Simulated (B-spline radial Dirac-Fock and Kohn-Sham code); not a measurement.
# Compton profile of Fr⁵⁴⁺

System: francium as Fr⁵⁴⁺ in the configuration 1s2 2s2 2p6 3s2 3p6 3d10 4s2 4p3.

Level of theory: the impulse approximation on Dirac-Fock densities; an atomic code on a B-spline grid. pz is in atomic units of momentum; subshell profiles are per electron, for a selection of subshells; open shells are spread over both j values by their weights.

| pz | J total | J 1s1/2 | J 2p3/2 | J 3d3/2 | J 4p3/2 |
| --- | --- | --- | --- | --- | --- |
| 0 | 1.194 | 0.00809 | 0.0162 | 0.0254 | 0.0706 |
| 0.4 | 1.192 | 0.00809 | 0.0162 | 0.0254 | 0.0705 |
| 0.5 | 1.190 | 0.00809 | 0.0162 | 0.0254 | 0.0705 |
| 0.6 | 1.189 | 0.00809 | 0.0162 | 0.0254 | 0.0705 |
| 0.8 | 1.184 | 0.00809 | 0.0162 | 0.0254 | 0.0705 |
| 1 | 1.179 | 0.00809 | 0.0162 | 0.0254 | 0.0705 |
| 1.2 | 1.172 | 0.00809 | 0.0162 | 0.0254 | 0.0704 |
| 1.4 | 1.164 | 0.00809 | 0.0162 | 0.0254 | 0.0702 |
| 1.6 | 1.155 | 0.00809 | 0.0162 | 0.0254 | 0.0700 |
| 1.8 | 1.144 | 0.00809 | 0.0162 | 0.0254 | 0.0697 |
| 2 | 1.133 | 0.00808 | 0.0162 | 0.0254 | 0.0692 |
| 2.5 | 1.102 | 0.00808 | 0.0162 | 0.0254 | 0.0675 |
| 3 | 1.065 | 0.00807 | 0.0162 | 0.0254 | 0.0649 |
| 4 | 0.9842 | 0.00805 | 0.0162 | 0.0254 | 0.0564 |
| 5 | 0.9005 | 0.00803 | 0.0162 | 0.0253 | 0.0447 |
| 7 | 0.7544 | 0.00797 | 0.0161 | 0.0250 | 0.0216 |
| 10 | 0.5987 | 0.00784 | 0.0157 | 0.0235 | 0.00803 |
| 15 | 0.3895 | 0.00755 | 0.0144 | 0.0174 | 0.00625 |
| 20 | 0.2403 | 0.00716 | 0.0122 | 0.0104 | 0.00208 |
| 30 | 0.1027 | 0.00619 | 0.00715 | 0.00267 | 0.000551 |
| 40 | 0.05052 | 0.00514 | 0.00356 | 0.000640 | 0.000435 |
| 60 | 0.01687 | 0.00325 | 0.000784 | 5.01e-05 | 0.000110 |
| 100 | 0.003878 | 0.00117 | 5.51e-05 | 1.19e-06 | 7.06e-06 |

J(0) = 1.194. The 4s1/2 subshell gives the largest part, 18 %.

Mean momentum ⟨p⟩ by subshell (a.u.): 1s1/2 100, 2s1/2 35.8, 2p1/2 46.7, 2p3/2 38.8, 3s1/2 18.3, 3p1/2 21.7, 3p3/2 19.5, 3d3/2 23.3, 3d5/2 22.5, 4s1/2 11.4, 4p1/2 12.8, 4p3/2 11.9.

Values without a named source are computed, but for edge energies of neutral atoms, which are taken from tables.
